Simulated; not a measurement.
Ionisation ladder of thorium, from Th I to Th XXII. Each ion is in the ground configuration listed by NIST, and IE = E(next ion) - E(this ion). Calculated with a radial shooting solver on a logarithmic mesh with Libxc functionals: non-relativistic Kohn-Sham, TPSS, spin-polarised, spherical densities, point nucleus; open shells are filled with parallel spins first (spin-orbit coupling, left out, can overturn this in heavy ions); meta-GGA in the generalised Kohn-Sham scheme; relativity is left out, which matters for an element this heavy.

species        configuration  E (hartree)  IE, Delta-SCF (eV)  -e(HOMO) (eV)     HOMO  IE, NIST (eV)       kind  error (eV)
Th I            [Rn] 6d2 7s2  -24363.0942               8.275          3.224  7s down          6.307       exp.      +1.968
Th II           [Rn] 6d1 7s2  -24362.7901               2.447          8.733  7s down           12.1       exp.      -9.653
Th III          [Rn] 5f1 6d1  -24362.7002              18.744         14.858    6d up          18.32  semi-emp.      +0.424
Th IV               [Rn] 5f1  -24362.0113              35.202         28.281    5f up          28.65       exp.      +6.554
Th V                    [Rn]  -24360.7177              59.653         54.091       6p             58     theory      +1.653
Th VI               [Hg] 6p5  -24358.5255              70.925         65.258  6p down             69     theory      +1.825
Th VII              [Hg] 6p4  -24355.9190              82.274         76.608  6p down             82     theory      +0.274
Th VIII             [Hg] 6p3  -24352.8955              97.770         91.627    6p up             95     theory      +2.770
Th IX               [Hg] 6p2  -24349.3025              110.13         103.94    6p up            118     theory        -7.9
Th X                [Hg] 6p1  -24345.2553              122.46         116.32    6p up            133     theory       -10.5
Th XI                   [Hg]  -24340.7549              151.73         145.07       6s            165     theory       -13.3
Th XII    [Xe] 4f14 5d10 6s1  -24335.1789              166.92         160.12    6s up            181     theory       -14.1
Th XIII       [Xe] 4f14 5d10  -24329.0448              268.17         256.28       5d            262     theory        +6.2
Th XIV         [Xe] 4f14 5d9  -24319.1897              292.22         280.13  5d down            285     theory        +7.2
Th XV          [Xe] 4f14 5d8  -24308.4510              316.63         304.36  5d down            310     theory        +6.6
Th XVI         [Xe] 4f14 5d7  -24296.8152              341.36         328.94  5d down            336     theory        +5.4
Th XVII        [Xe] 4f14 5d6  -24284.2703              366.38         353.83  5d down            362     theory        +4.4
Th XVIII       [Xe] 4f14 5d5  -24270.8061              399.22         386.13    5d up            389     theory       +10.2
Th XIX         [Xe] 4f14 5d4  -24256.1351              425.62         412.37    5d up            424     theory        +1.6
Th XX          [Xe] 4f14 5d3  -24240.4938              452.32         438.92    5d up            451     theory        +1.3
Th XXI         [Xe] 4f14 5d2  -24223.8712              479.29         465.77    5d up            480     theory        -0.7
Th XXII        [Xe] 4f14 5d1  -24206.2576              506.48         492.85    5d up            508     theory        -1.5

Reference values: NIST Atomic Spectra Database (exp. = measured, semi-emp. = semi-empirical, theory = theoretical value adopted there). Errors are taken from the NIST values before rounding. The ionisation energy per charge of the ion left behind rises most, in proportion, at Th III ([Rn] 5f1 6d1), from 1.223 to 6.248 eV. Against the entries that are not theoretical the mean signed error is -5.8 % and the largest -79.8 %. Relativity is left out here, which matters for elements this heavy. Open shells are spherical and high-spin; term and fine-structure splittings are not resolved. Where the value falls from one ion to the next, the NIST configurations are not the lowest of this model.

Timing: 23 timed runs behind this took 0.19 to 0.31 s of wall time each (median 0.23 s), on one thread (processor not recorded).
